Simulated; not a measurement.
Values are calculated unless marked as measured or tabulated.
Ionisation ladder of actinium, from Ac L to Ac LVIII. Each ion is in the ground configuration listed by NIST, and IE = E(next ion) - E(this ion). Level of theory: Dirac Kohn-Sham, PBE, spin-unpolarised, spherical densities, finite nucleus; open shells are shared between the two j in proportion to 2j + 1; Fermi nuclear charge, rms radius 5.6697 fm (a radial shooting solver on a logarithmic mesh with Libxc functionals).

species,configuration,E (hartree),"IE, Delta-SCF (eV)",-e(HOMO) (eV),HOMO,<r> HOMO (bohr),"IE, NIST (eV)",kind,error (eV)
Ac L,[Kr] 4d4,-24072.4322,2736.6,2680.6,4d5/2,0.325,2762,theory,-25.4
Ac LI,[Kr] 4d3,-23971.8644,2808.3,2751.7,4d5/2,0.324,2833,theory,-24.7
Ac LII,[Kr] 4d2,-23868.6620,2880.5,2823.4,4d5/2,0.322,2908,theory,-27.5
Ac LIII,[Kr] 4d1,-23762.8059,2953.2,2895.6,4d5/2,0.320,2980,theory,-26.8
Ac LIV,[Kr],-23654.2777,3356.7,3234.9,4p3/2,0.325,3264,theory,+92.7
Ac LV,[Ar] 3d10 4s2 4p5,-23530.9215,3429.6,3306.7,4p3/2,0.324,3334,theory,+95.6
Ac LVI,[Ar] 3d10 4s2 4p4,-23404.8862,3502.7,3378.8,4p3/2,0.322,3409,theory,+93.7
Ac LVII,[Ar] 3d10 4s2 4p3,-23276.1634,3576.0,3451.0,4p3/2,0.321,3479,theory,+97.0
Ac LVIII,[Ar] 3d10 4s2 4p2,-23144.7467,3649.5,3523.4,4p3/2,0.319,3811,theory,-161.5

Reference values: NIST Atomic Spectra Database (exp. = measured, semi-emp. = semi-empirical, theory = theoretical value adopted there). The ionisation energy per charge of the ion left behind rises most, in proportion, at Ac LIV ([Kr]), from 55.721 to 62.161 eV. Spin polarisation and multiplet splitting are left out, so open shells lie too high by an amount that depends on their filling. Sharing an open shell by 2j + 1 raises it above the true ground level by a part of the spin-orbit splitting, which enters the differences from NIST.

Beside tabulated values, note that spin-unpolarised runs miss the spin-polarisation part of the exchange energy of open shells.

Timing: 10 timed runs behind this took 0.07 to 2.7 s of wall time each (median 0.08 s), on one thread (processor not recorded).
